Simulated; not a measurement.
Results of a calculation; reference values are marked as such.
Species: Hf20+. Configuration: [Kr] 4d8 4f6 5s2 (not the ground configuration). Level of theory: scalar-relativistic Kohn-Sham, XLYP, spin-unpolarised, spherical densities, finite nucleus; Fermi nuclear charge, rms radius 5.347 fm (a radial shooting solver on a logarithmic mesh with Libxc functionals).

Normalised radial functions P(r) = r R(r), r in bohr:

r,3d
0.001983,0.0002
0.002272,0.0003
0.002582,0.0004
0.002958,0.0006
0.003362,0.0009
0.003821,0.0012
0.004378,0.0018
0.004976,0.0025
0.005701,0.0036
0.006479,0.0051
0.007364,0.0072
0.008437,0.0103
0.009589,0.0145
0.01099,0.0207
0.01249,0.0290
0.01419,0.0403
0.01626,0.0569
0.01848,0.0784
0.02117,0.1095
0.02406,0.1488
0.02757,0.2043
0.03133,0.2729
0.03561,0.3606
0.0408,0.4789
0.04637,0.6169
0.05312,0.7942
0.06038,0.9899
0.06862,1.2108
0.07862,1.4653
0.08936,1.7113
0.1024,1.9603
0.1164,2.1612
0.1333,2.3124
0.1515,2.3730
0.1722,2.3379
0.1973,2.1897
0.2242,1.9546
0.2569,1.6289
0.292,1.2867
0.3318,0.9484
0.3802,0.6303
0.4321,0.3926
0.495,0.2136
0.5626,0.1077
0.6395,0.0482
0.7326,0.0177
0.8327,0.0059
0.954,0.0015
1.084,0.0003
1.242,0.0001
1.412,0.0000
1.605,0.0000
1.838,0.0000
2.089,0.0000
2.394,0.0000
2.721,0.0000

3d: eigenvalue -2238.1 eV, 0 radial nodes, <r> = 0.188 bohr, 90 % of the charge inside 0.292 bohr.

The calculation behind this needed 0.12 s (wall time) on one thread (processor not recorded).
